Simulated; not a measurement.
Reactions of ClFH6Si3, SMILES `F[Si]([SiH3])([SiH3])Cl`.

Computed with an electronic-structure code on PBE0-D4/def2-TZVP structures; ΔE is electronic, products minus reactants. CCSD(T)/CBS adds triple-zeta CCSD(T) − MP2 to the extrapolated MP2 energy (def2 sets, frozen cores). This one scheme is used for every species. def2 core potentials past Kr. For Hf, Mg, Se outer-core shells are correlated without core-valence functions, which leaves a few kJ/mol of doubt a bond. Scalar relativity is left out up to krypton. One conformer a species, not always the lowest.

Q: Order these by ΔE at CCSD(T)/CBS, lowest first. (An estimate is asked.)
A. `F[Si]([SiH3])([SiH3])Cl` + `[OH][Hf]([F])([F])[F]` → `O[Si]([SiH3])([SiH3])Cl` + `[F][Hf]([F])([F])[F]`
B. `F[Si]([SiH3])([SiH3])Cl` + `CB(N)[SiH2]O` → `CB(N)[SiH2][SiH3]` + `O[Si](F)([SiH3])Cl`
C. `F[Si]([SiH3])([SiH3])Cl` + `O[SiH2][SeH]` → `O[SiH2][Se][SiH3]` + `F[SiH]([SiH3])Cl`
D. `F[Si]([SiH3])([SiH3])Cl` + `F[SiH3]` → `F[Si](F)([SiH3])Cl` + `[SiH3][SiH3]`
E. `F[Si]([SiH3])([SiH3])Cl` + `C[S][Mg][OH]` → `C[S][Mg][O][SiH3]` + `F[SiH]([SiH3])Cl`
F. `F[Si]([SiH3])([SiH3])Cl` + `O=CB(O)O` → `O=CB(O)[SiH3]` + `O[Si](F)([SiH3])Cl`

A: E (-29.8 kcal/mol), C (-16.5 kcal/mol), B (-12.6 kcal/mol), D (-7.0 kcal/mol), A (-0.8 kcal/mol), F (+9.2 kcal/mol).

Largest T1 diagnostic: 0.016, for `[F][Hf]([F])([F])[F]`.

Wall times of runs on species here: PBE0-D4/def2-TZVP vibrational analysis (14 runs), 7.5 s to 3.5 min each. They ran on 2 to 4 threads of various AMD EPYC, Arm Neoverse and Intel Xeon processors (where recorded), plus one NVIDIA H100 GPU for 2 of the runs. Some shared hosts and GPUs; development build.
